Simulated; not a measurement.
`[F][Al]([F])[Br]` + `CCO` → `CC[O][Al]([F])[F]` + HBr at 500 K and 1 bar (ligand exchange at the Al–Br bond).

Gas-phase electronic energies from the program, PBE0-D4/def2-TZVP geometries. CBS: MP2 limit from def2 TZ/QZ plus the TZ coupled-cluster correction, frozen cores. For Br outer-core shells are correlated without core-valence functions, which leaves a few kJ/mol of doubt a bond. Scalar relativity is left out up to krypton. Each species was taken in one conformer, which may not be the lowest.

```csv
species,CCSD(T)/CBS energy (Eh),H − E (kJ/mol),S (J/(mol·K))
`[F][Al]([F])[Br]`,-3015.14527,46.5,347.3
`CCO`,-154.88256,240.4,310.3
`CC[O][Al]([F])[F]`,-596.09937,249.2,445.3
HBr,-2573.91920,30.5,213.7
```

H − E and S are ideal-gas, rigid-rotor, harmonic terms from PBE0-D4/def2-TZVP, for one conformer and one mirror image of each species. 1 Eh = 2625.50 kJ/mol, R = 8.31446 J/(mol·K).

Question: By hand: ΔE, ΔH, ΔS and ΔG.

Answer: ΔE = (-596.09937) + (-2573.91920) − (-3015.14527) − (-154.88256) = 0.00926 Eh = 24.3 kJ/mol. Δ(H − E) = 249.2 + 30.5 − 46.5 − 240.4 = -7.2, so ΔH = 17.1 kJ/mol. ΔS = 445.3 + 213.7 − 347.3 − 310.3 = 1.4 J/(mol·K). ΔG = 17.1 − 500 × (1.4)/1000 = 16.4 kJ/mol.

Question: By hand: the equilibrium constant, and the temperature at which ΔG would vanish if ΔH and ΔS stayed fixed.

Answer: log₁₀ K = −ΔG/(RT ln 10) = -1.7. ΔG = 0 at ΔH/ΔS = 12214 K, far beyond where these terms or the molecules hold.

The number of gas molecules stays the same, so ΔS is small and ΔH decides. A doubt of 5 kJ/mol in ΔE shifts log₁₀ K by 0.5 here. Other conformers and mirror images would add mixing entropy, several J/(mol·K) or more a flexible species. Modes under 60 cm⁻¹, often nearly free rotors, make the harmonic entropy too high. These are equilibria of isolated gas molecules and say nothing of rates. Largest T1 diagnostic: 0.012 (customary marks: 0.02 for closed shells, 0.045 for open ones).

Wall times of runs on species here (2 to 11 atoms): PBE0-D4/def2-TZVP relaxation (4 runs), 2.5 to 42 s each; PBE0-D4/def2-TZVP vibrational analysis (4 runs), 3.5 s to 2.4 min each. They ran on 2 to 4 threads of AMD EPYC 7R13 or Arm Neoverse V2 (where recorded). Some hosts were shared, so the times are rough. The program was a development build.
